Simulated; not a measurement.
Values are calculated unless marked as measured or tabulated.
Species: Cs4+. Configuration: [Kr] 4d10 5s1 5p3 6p1 (not the ground configuration). Level of theory: scalar-relativistic Kohn-Sham, exchange-only LDA, spin-polarised, spherical densities, finite nucleus; open shells are filled with parallel spins first (spin-orbit coupling, left out, can overturn this in heavy ions); Fermi nuclear charge, rms radius 4.8041 fm (a radial shooting solver on a logarithmic mesh with Libxc functionals).

X-ray form factor f0, the Fourier transform of the density (f0(0) = 51):

| sin(theta)/lambda (1/angstrom) | f0 (electrons) |
|---|---|
| 0.05 | 50.237 |
| 0.1 | 48.313 |
| 0.15 | 45.884 |
| 0.2 | 43.326 |
| 0.25 | 40.736 |
| 0.3 | 38.175 |
| 0.4 | 33.429 |
| 0.5 | 29.393 |
| 0.6 | 26.020 |
| 0.8 | 21.034 |
| 1 | 17.879 |
| 1.25 | 15.152 |
| 1.5 | 12.803 |
| 2 | 8.851 |

The run behind this needed 0.28 s of wall time on one thread of Arm Neoverse N1. The host was shared with other jobs, which can slow a run.
